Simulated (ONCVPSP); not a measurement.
# Pseudopotential generation for I (Z = 53): ONCV, PBE, scalar-relativistic.

| Quantity | Value |
| --- | --- |
| Element | I |
| Generator | ONCVPSP 4.0.1 |
| Type | optimised norm-conserving Vanderbilt (ONCV) |
| Functional | PBE |
| Relativity | scalar-relativistic |
| Frozen core | [Kr] 4d10 |
| Valence charge | 7 |
| Reference configuration | 5s2 5p5 |
| Partial waves | 5s: rc 1.50 bohr, ncon 5, nbas 9, qcut 3.3 1/bohr, local; 5p: rc 1.50 bohr, ncon 4, nbas 8, qcut 5.9 1/bohr, 1 projector; d scattering state at 0.41 Ha: rc 1.85 bohr, ncon 3, nbas 7, qcut 5.9 1/bohr, 2 projectors, debl 0.7 Ha |
| Local potential | the s channel |
| Core correction | Teter function fitted to the true core (icmod 2), fcfact 0.35 |

(1) Estimate the cutoffs (Ha) at which the residual kinetic energy of the hardest occupied pseudo-wave falls to 1 and 0.1 mHa per electron.

(2) What does a ghost test show?

(3) Which valence shell sets the plane-wave cutoff?

(4) Tests: 5s2 5p4; 5s2 5p3; 5s2 5p2; 5s2 5p4.5. Which has the largest error in its energy relative to the reference configuration, and how large is it?

## Answers

(1) 91 Ha and 105 Ha.

(2) Ghosts flagged at negative energy: d at -28.4 eV; GHOST(+) flags only above 600 eV. A true bound ghost makes a file unfit for plane-wave use.

(3) 5s: 91 Ha for 1 mHa per electron, against 71 Ha for 5p.

(4) 5s2 5p2, with -14 meV (all-electron minus pseudo) on +60.31 eV.

The ONCVPSP run behind this took 2.2 s of wall time on one thread (processor not recorded).
